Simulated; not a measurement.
Polarisability of the neptunium ion Np3+, [Rn] 5f4, at imaginary frequency. Method: non-relativistic Kohn-Sham, exchange-only LDA, spin-polarised, spherical densities, point nucleus; open shells are filled with parallel spins first (spin-orbit coupling, left out, can overturn this in heavy ions); relativity is left out, which matters for an element this heavy; computed with a radial shooting solver on a logarithmic mesh with Libxc functionals. Response by self-consistent Sternheimer equations with the Hartree and adiabatic exchange-only LDA kernel.

w (hartree),alpha1(iw) (bohr^3)
0.00266,9.517
0.0143,9.515
0.0360,9.501
0.0697,9.456
0.118,9.346
0.186,9.116
0.280,8.689
0.413,7.972
0.605,6.881
0.892,5.419
1.35,3.778
2.12,2.286
3.59,1.166
6.94,0.4504
17.5,0.1048

Static values: alpha1 = 9.517 bohr^3 (1.410 angstrom^3; uncoupled 18.75). The dipole shielding factor is 0.968, as the force sum rule N/Z = 0.968 demands.

Run time: the run behind this needed 4.2 s of wall time on one thread (processor not recorded).
